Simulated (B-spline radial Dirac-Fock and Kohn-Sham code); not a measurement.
# The Md atom: differential elastic cross section for electrons at 6.68 keV

These are calculated numbers from a radial B-spline solver; the model is relativistic (Dirac) partial waves in the static field of the Dirac-Fock atom with Furness-McCarthy exchange, without polarisation or absorption potentials.

Input file task.json (cfg lists n, l and occupation; rrms is the nuclear radius in fm):

```json
{"items": [{
  "Z": 101,
  "q": 0,
  "cfg": [[1, 0, 2], [2, 0, 2], [2, 1, 6], [3, 0, 2], [3, 1, 6], [3, 2, 10], [4, 0, 2], [4, 1, 6], [4, 2, 10], [4, 3, 14], [5, 0, 2], [5, 1, 6], [5, 2, 10], [5, 3, 13], [6, 0, 2], [6, 1, 6], [7, 0, 2]],
  "A": 258,
  "rrms": 5.8921,
  "do": "elastic",
  "energies": [[6680.0, 0]],
  "theta": [0, 10, 20, 30, 40, 50, 60, 70, 80, 90, 100, 110, 120, 130, 140, 150, 160, 170, 180]
}]}
```

Launch: `python xray2_run.py task.json out`

```
θ (°)  dσ/dΩ (a₀²/sr)  Sherman function
    0             446             0.000
   10            5.30             0.000
   20           0.783            -0.011
   30           0.252             0.011
   40           0.112             0.066
   50          0.0587             0.032
   60          0.0371            -0.120
   70          0.0298            -0.190
   80          0.0271            -0.075
   90          0.0235             0.123
  100          0.0172             0.327
  110          0.0102             0.461
  120         0.00649             0.143
  130         0.00968            -0.393
  140          0.0211            -0.357
  150          0.0387            -0.232
  160          0.0578            -0.136
  170          0.0724            -0.062
  180          0.0779             0.000
```

The total elastic cross section is 4.78 a₀², the first transport cross section 0.375 a₀² and the second, weighted with (3/2) sin²θ, 0.489 a₀². The mean deflection is ⟨1 − cos θ⟩ = 0.0783, and 2.7 % of the collisions scatter beyond 90°.

On this grid of angles the cross section has a minimum near 120°.
